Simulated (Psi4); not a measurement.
NO, charge +1, singlet, at a GFN2-xTB geometry (a state made from the parent by changing its charge). Base run: CCSD/6-311G** run with Psi4 1.11.

Here is a job for Psi4.
```
memory 2 GB

molecule {
1 1
  N    -0.00000000   -0.00000000   -0.56106207
  O     0.00000000    0.00000000    0.49092931
}

set basis 6-311g**

energy('ccsd')
print_variables()
```

Each row names what was changed in the base input (with any setting that the change needs).

```csv
change,ΔE vs base (kcal/mol),MP2 correlation (Eh),basis functions
base,0.000,-0.39146,36
method = mp2,-2.30,-0.39143,36
method = qcisd(t),-10.48,-0.39146,36
method = mp3,?,-0.39143,36
cc_type = df,0.076,-0.39143,36
puream = off,?,?,?
method = omp2,?,-0.39143,36
method = cepa(1),-2.27,-0.39146,36
method = ccsd(t),-9.94,-0.39146,36
method = mp4,-15.38,-0.39146,36
```

Q: Some entries are withheld; supply them.

A: 
- method = mp3, ΔE vs base (kcal/mol): 7.60
- puream = off, ΔE vs base (kcal/mol): -5.78
- puream = off, MP2 correlation (Eh): -0.40139
- puream = off, basis functions: 38
- method = omp2, ΔE vs base (kcal/mol): -7.96
